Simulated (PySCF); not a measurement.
Someone meant to run HF/pcseg-1 run with PySCF on isocyanic acid (CHNO), singlet, geometry from GFN2-xTB.

Here is a job for PySCF.
```python
from pyscf import gto, scf

mol = gto.Mole()
mol.atom = '''
    N    -1.09019945    0.19550444    0.26322046
    C     0.04813358   -0.04939770    0.01378604
    O     1.14545157   -0.10550804   -0.33882666
    H    -1.82101787   -0.22808056    0.78535375
'''
mol.basis = 'pcseg-1'
mol.verbose = 4
mol.unit = 'Bohr'
mol.build()

mf = scf.RHF(mol)
mf.kernel()
mf.analyze()
```

It wrote (shortened):

```
PySCF version 2.14.0

[INPUT] verbose = 4
[INPUT] num. atoms = 4
[INPUT] num. electrons = 22
[INPUT] charge = 0
[INPUT] spin (= nelec alpha-beta = 2S) = 0
[INPUT] symmetry False subgroup None
[INPUT] Mole.unit = Bohr
[INPUT] Symbol           X                Y                Z      unit          X                Y                Z       unit  Magmom
[INPUT]  1 N     -0.576908704298   0.103456494282   0.139290268880 AA   -1.090199450000   0.195504440000   0.263220460000 Bohr   0.0
[INPUT]  2 C      0.025471193616  -0.026140137112   0.007295258197 AA    0.048133580000  -0.049397700000   0.013786040000 Bohr   0.0
[INPUT]  3 O      0.606146867057  -0.055832450337  -0.179299346924 AA    1.145451570000  -0.105508040000  -0.338826660000 Bohr   0.0
[INPUT]  4 H     -0.963641157482  -0.120695034606   0.415591307011 AA   -1.821017870000  -0.228080560000   0.785353750000 Bohr   0.0

nuclear repulsion = 113.376596402961
number of shells = 11
number of NR pGTOs = 82
number of NR cGTOs = 47
basis = pcseg-1
ecp = {}

******** <class 'pyscf.scf.hf.RHF'> ********
method = RHF
initial guess = minao
damping factor = 0
level_shift factor = 0
DIIS = <class 'pyscf.scf.diis.CDIIS'>
diis_start_cycle = 1
diis_space = 8
diis_damp = 0
SCF conv_tol = 1e-09
SCF conv_tol_grad = None
SCF max_cycles = 50
direct_scf = True
direct_scf_tol = 1e-13
Set gradient conv threshold to 3.16228e-05
Initial guess from minao.
init E= -171.448474228226
  HOMO = -0.69954172905617  LUMO = 0.133362344121299  gap/eV = 22.66447
cycle= 1 E= -161.35568097127  delta_E= 10.1  |g|= 1.06  |ddm|= 4.68
  HOMO = -0.317231588596829  LUMO = 0.184879573316135  gap/eV = 13.66314
cycle= 2 E= -161.500222512743  delta_E= -0.145  |g|= 0.386  |ddm|= 1.43
  HOMO = -0.470191139715721  LUMO = 0.184603321821943  gap/eV = 17.81786
cycle= 3 E= -161.521646911688  delta_E= -0.0214  |g|= 0.0395  |ddm|= 0.389
  HOMO = -0.466918929457358  LUMO = 0.183454776914406  gap/eV = 17.69757
cycle= 4 E= -161.521999770408  delta_E= -0.000353  |g|= 0.0111  |ddm|= 0.0626
  HOMO = -0.465912129986611  LUMO = 0.183611952377117  gap/eV = 17.67445
cycle= 5 E= -161.522025971088  delta_E= -2.62e-05  |g|= 0.0026  |ddm|= 0.0161
  HOMO = -0.466295789416421  LUMO = 0.183443025009602  gap/eV = 17.68029
cycle= 6 E= -161.522028173221  delta_E= -2.2e-06  |g|= 0.000607  |ddm|= 0.0069
  HOMO = -0.46631627391985  LUMO = 0.183416370494719  gap/eV = 17.68013
cycle= 7 E= -161.522028366079  delta_E= -1.93e-07  |g|= 0.000111  |ddm|= 0.00254
  HOMO = -0.466314698695027  LUMO = 0.183415731523652  gap/eV = 17.68007
cycle= 8 E= -161.522028374093  delta_E= -8.01e-09  |g|= 1.81e-05  |ddm|= 0.000543
  HOMO = -0.466315504413397  LUMO = 0.183416258433176  gap/eV = 17.68010
cycle= 9 E= -161.522028374292  delta_E= -1.99e-10  |g|= 4.02e-06  |ddm|= 8.82e-05
  HOMO = -0.466315077790808  LUMO = 0.183416311099919  gap/eV = 17.68009
Extra cycle  E= -161.522028374301  delta_E= -9.09e-12  |g|= 1.48e-06  |ddm|= 1.5e-05
converged SCF energy = -161.522028374301
**** SCF Summaries ****
Total Energy =                        -161.522028374301101
Nuclear Repulsion Energy =             113.376596402961397
One-electron Energy =                 -437.938872401522417
Two-electron Energy =                  163.040247624259933
Two-electron Coulomb Energy =          185.815211926789573
DFT Exchange-Correlation Energy =      -22.774964302529639
HOMO-LUMO gap [eV] =                    17.680091632416300
**** MO energy ****
MO #1   energy= -20.6154154030764  occ= 2
MO #2   energy= -15.6051540962417  occ= 2
MO #3   energy= -11.7681859430766  occ= 2
MO #4   energy= -1.65041226848162  occ= 2
MO #5   energy= -1.40877101751719  occ= 2
MO #6   energy= -1.21418528102111  occ= 2
MO #7   energy= -1.17821109483647  occ= 2
MO #8   energy= -0.90149573623637  occ= 2
MO #9   energy= -0.652804467601136 occ= 2
MO #10  energy= -0.468237468414742 occ= 2
MO #11  energy= -0.466315077790808 occ= 2
MO #12  energy= 0.183416311099919  occ= 0
MO #13  energy= 0.317386101618197  occ= 0
MO #14  energy= 0.324613620903372  occ= 0
MO #15  energy= 0.379592594239522  occ= 0
MO #16  energy= 0.469216956082718  occ= 0
MO #17  energy= 0.757046660841233  occ= 0
MO #18  energy= 0.780577625628492  occ= 0
MO #19  energy= 0.868968691998198  occ= 0
 ** Mulliken pop on meta-lowdin orthogonal AOs  **
 ** Mulliken pop  **
 ** Mulliken atomic charges  **
charge of    0N =     -0.75685
charge of    1C =      0.55768
charge of    2O =     -0.21038
charge of    3H =      0.40955
Dipole moment(X, Y, Z, Debye): -0.44278, -0.80464,  0.65789
```

Q: Find the mistake and give the fix.

A: unit='Bohr' was typed over coordinates in ångström. The run ends without an error, but with the wrong result: -161.52203 Eh against -167.71999 Eh for the correct input (6.20 Eh). Signs: nuclear repulsion 113.38 Eh in place of 60.00 Eh. Mend: drop the unit.
```diff
 mol.basis = 'pcseg-1'
-mol.unit = 'Bohr'
 mol.build()
```
